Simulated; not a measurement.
def2 core potentials replace the inner electrons of Sn.

Cartesian coordinates (Å):
```xyz
60

Sn     2.0923    -0.0221    -0.0704
Sn     0.4390     2.7954     0.3767
Sn    -2.8092     2.8333    -0.1522
Sn    -4.4744     0.0138     0.1780
Sn    -2.8537    -2.8128    -0.2740
Sn     0.3961    -2.8353     0.2617
O      1.3214     1.2680     1.4648
O     -1.3680     2.8690     1.4214
O     -3.6721     1.5565     1.3258
O     -3.7018    -1.5915     1.2593
O     -1.4122    -2.9289     1.2958
O      1.3534    -1.3885     1.4158
Sn     0.6805    -0.0904     2.9922
Sn    -2.2592     1.6421     2.9490
Sn    -2.2908    -1.7673     2.8782
O     -1.2699    -0.0582     2.1268
O     -0.3860     1.4947     4.0043
O     -3.1831    -0.0746     3.8728
O     -0.3934    -1.7256     3.9031
O      1.2990     1.5887    -1.1591
O     -1.0038     2.9160    -1.1891
O     -3.7459     1.3686    -1.3016
O     -3.7629    -1.2828    -1.3602
O     -1.0537    -2.8858    -1.3146
O      1.2373    -1.5601    -1.2127
Sn    -0.1200     1.7497    -2.7672
Sn    -3.0928     0.0760    -2.8939
Sn    -0.1553    -1.6587    -2.8385
O     -1.1519     0.0411    -2.0216
O     -2.0185     1.7126    -3.7961
O     -2.0379    -1.5231    -3.8840
O      0.7537     0.0579    -3.7828
H      1.2886     4.2654     0.5772
H     -3.6458     4.3175    -0.2863
H     -6.1810     0.0264     0.2693
H     -3.7174    -4.2752    -0.4652
H      1.2227    -4.3264     0.3913
H      2.0700    -0.1137     4.0009
H     -2.9912     2.8600     3.9125
H     -3.0395    -3.0120     3.7927
H     -0.0174     2.1424     4.6353
H     -3.9157    -0.0796     4.5181
H     -0.0920    -2.3068     4.6276
H      0.6214     2.9946    -3.6892
H     -4.4866     0.1064    -3.8951
H      0.5707    -2.8761    -3.8074
H     -2.3102     2.2855    -4.5308
H     -2.3836    -2.1342    -4.5630
H      1.5693     0.0581    -4.3198
C      4.2082    -0.0007    -0.1795
C      4.9490    -0.9719     0.5202
C      6.3505    -0.9420     0.4422
C      6.9941     0.0439    -0.3238
C      6.2441     1.0091    -1.0155
C      4.8417     0.9940    -0.9484
H      4.4497    -1.7441     1.1255
H      6.9427    -1.6945     0.9843
H      8.0926     0.0613    -0.3805
H      6.7532     1.7812    -1.6117
H      4.2556     1.7534    -1.4886
```
Charge +2, spin multiplicity 1.

### Question
What HOMO, HOMO–LUMO gap, total energy and LUMO does the program with PBE0-D3(BJ)/def2-SVP // PBE-D3(BJ)/def2-SVP give?

### Answer

- HOMO: -11.78 eV
- HOMO–LUMO gap: 4.44 eV
- total energy: -4315.2865 Ha
- LUMO: -7.34 eV
